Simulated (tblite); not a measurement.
Run record: tight-binding relaxation, `C(C[N]C(C)C)#CC` [radical].

Computed with GFN2-xTB geometry optimisation, gas phase (tblite 0.8.0). Start geometry: from a force field or distance geometry. The input is one job of a driver script: a line of settings, then coordinates in Å.

Command:
```bash
OMP_NUM_THREADS=1 python probes_run.py task.json out
```

Input:
```
{"job": {"kind": "relax", "xc": "GFN2-xTB", "basis": "xTB"}, "charge": 0, "multiplicity": 2}
C      4.027800    -0.508500    -0.264200
C      2.682700     0.068300    -0.517400
C      1.597900     0.542000    -0.696900
C      0.262800     1.158800    -0.930200
N     -0.707000     0.109500    -1.049100
C     -1.387800    -0.207500     0.184800
C     -2.268100     0.882100     0.697000
C     -2.186000    -1.463200    -0.142500
H      4.826500     0.163400    -0.678400
H      4.202900    -0.648800     0.842100
H      4.026600    -1.517900    -0.706900
H      0.243800     1.742800    -1.861000
H      0.033100     1.844900    -0.072800
H     -0.620700    -0.443900     0.980800
H     -2.524700     0.764700     1.788200
H     -3.282500     0.894400     0.210600
H     -1.876400     1.907000     0.618600
H     -1.451200    -2.252500    -0.371800
H     -2.870300    -1.757300     0.661200
H     -2.734300    -1.267700    -1.105000
```

Output:
```
step      E/eV     max force
  0    -649.71368    2.971
  1    -649.88429    2.891
  2    -649.89443    3.499
  3    -649.98796    0.419
  4    -650.00923    0.385
  5    -650.03243    0.311
  6    -650.03949    0.271
  7    -650.05033    0.247
  8    -650.05551    0.251
  9    -650.05942    0.127
... (175 lines left out)
185    -650.23104    0.185
186    -650.23150    0.051
187    -650.23211    0.052
188    -650.23266    0.060
189    -650.23290    0.046
190    -650.23313    0.040
191    -650.23325    0.042
192    -650.23328    0.018
193    -650.23331    0.012
194    -650.23333    0.009
```

«max force» is the largest atomic force in eV/Å.

Question: From which step on does the largest force stay under 0.1 eV/Å, and how much energy is left to gain from there?

Answer: From step 186 (0.051 eV/Å), 1.8 meV above the end.

Main results: energy lowered by 12.0 kcal/mol over 194 steps; largest atomic force 0.009 eV/Å at the end.

Question: Give the final coordinates.

Answer: 0.902 Å rms from the input after alignment:
```
atom  x, y, z in Å
C1     3.3461   -0.9020    0.0754
C2     2.2583   -0.0713   -0.3930
C3     1.3801    0.6352   -0.8068
C4     0.2645    1.4553   -1.2531
N5    -1.0051    1.2728   -0.6683
C6    -1.1995    0.2224    0.2517
C7    -2.4624    0.5052    1.0642
C8    -1.3449   -1.1246   -0.4954
H9     4.3021   -0.4528   -0.1930
H10    3.2964   -1.0046    1.1596
H11    3.2819   -1.8920   -0.3764
H12    0.1419    1.3256   -2.3435
H13    0.5246    2.5198   -1.1249
H14   -0.3307    0.1151    0.9297
H15   -2.6538   -0.3054    1.7630
H16   -3.3122    0.6108    0.3959
H17   -2.3466    1.4322    1.6191
H18   -0.4334   -1.3495   -1.0438
H19   -1.5367   -1.9201    0.2199
H20   -2.1759   -1.0613   -1.1930
```

Question: How long does this job take on one thread of an Arm Neoverse V2, shared host with 96 logical CPUs at a one-minute load of 33?

Answer: About 1.1 s.
Labels such as C1 count atoms from 1, the log's own numbers from 0.
